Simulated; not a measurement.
```yaml
crystal:
  periodic: [false, false, false]
  atoms:
    - {symbol: C, position_ang: [0.996436, 1.938630, -0.280627]}
    - {symbol: O, position_ang: [1.234949, 0.653596, 0.748365]}
    - {symbol: Si, position_ang: [0.062743, -0.282010, 1.132899]}
    - {symbol: Ge, position_ang: [-0.894995, -1.762546, -0.796722]}
    - {symbol: H, position_ang: [1.582355, 2.487338, -0.157293]}
    - {symbol: H, position_ang: [0.488238, 1.397115, -1.151983]}
    - {symbol: H, position_ang: [0.078505, 2.251685, 0.433242]}
    - {symbol: H, position_ang: [0.671035, -1.473892, 2.280245]}
    - {symbol: H, position_ang: [-1.090353, 0.398120, 1.923435]}
    - {symbol: H, position_ang: [-1.919875, -0.868659, -1.794864]}
    - {symbol: H, position_ang: [-1.956700, -2.823638, -0.151365]}
    - {symbol: H, position_ang: [0.141040, -2.009454, -1.495077]}
basis:
  gaussian: {orbitals: x2c-TZVPPall}
hamiltonian: {xc: {name: B3LYP}, dispersion: d3bj}
output: {forces: true}
```

```sh
$ dft run in.yaml --threads 4 --pin off --events-out ev --progress --plain --max-ram 10444MiB
```

It prints (some lines left out):

```
Functional definition: B3LYP
1522 factors; their error is unknown
mean field evaluation 1: about -68214.4148 eV, gradient 5.9e1 eV
mean field evaluation 2: about -68201.2424 eV, gradient 1.0e2 eV
mean field evaluation 4: about -68220.4766 eV, gradient 7.0e0 eV
mean field evaluation 8: about -68220.5833 eV, gradient 2.9e-1 eV
mean field evaluation 16: about -68220.6975 eV, gradient 4.3e-4 eV
mean field -68220.69749769 eV, -2507.0643913903 hartree, gradient 3.3e-5 eV, S^2 0.000000; 0 other end points of the search recorded, 0 dependent functions left out
reference -68220.69780270 eV, -2507.0644025994 hartree; 34, 34 occupied and 230, 230 virtual orbitals, 1522 factors
Total energy: -68221.14395465 eV, -2507.0807983813 hartree
Relativity: scalar
Atom 0 at     0.996436     1.938630    -0.280627 Å, force   -20.917543   -17.930737     1.211270 eV/Å
Atom 1 at     1.234949     0.653596     0.748365 Å, force     3.160502     3.752729    -2.635269 eV/Å
Atom 2 at     0.062743    -0.282010     1.132899 Å, force    -2.890206    -4.346900     2.312534 eV/Å
Atom 3 at    -0.894995    -1.762546    -0.796722 Å, force    -7.704025     3.277409     4.726715 eV/Å
Atom 4 at     1.582355     2.487338    -0.157293 Å, force    16.602185    14.206888     2.143020 eV/Å
Atom 5 at     0.488238     1.397115    -1.151983 Å, force     1.758306     1.640926     0.698427 eV/Å
Atom 6 at     0.078505     2.251685     0.433242 Å, force     1.711519     0.395039    -2.293933 eV/Å
Atom 7 at     0.671035    -1.473892     2.280245 Å, force    -0.697129     1.661381    -1.601755 eV/Å
Atom 8 at    -1.090353     0.398120     1.923435 Å, force     0.670812    -0.193616    -0.618244 eV/Å
Atom 9 at    -1.919875    -0.868659    -1.794864 Å, force     1.032496    -0.778989     0.954387 eV/Å
Atom 10 at    -1.956700    -2.823638    -0.151365 Å, force     1.271537     0.570583    -0.662720 eV/Å
Atom 11 at     0.141040    -2.009454    -1.495077 Å, force     6.001546    -2.254714    -4.234433 eV/Å
Dipole moment:     0.091501     0.420700    -0.334635 e Å
```

Hardware: 4 threads of an Arm Neoverse V1 on a shared host. Wall time 5.5 s, peak host memory 0.83 GiB.
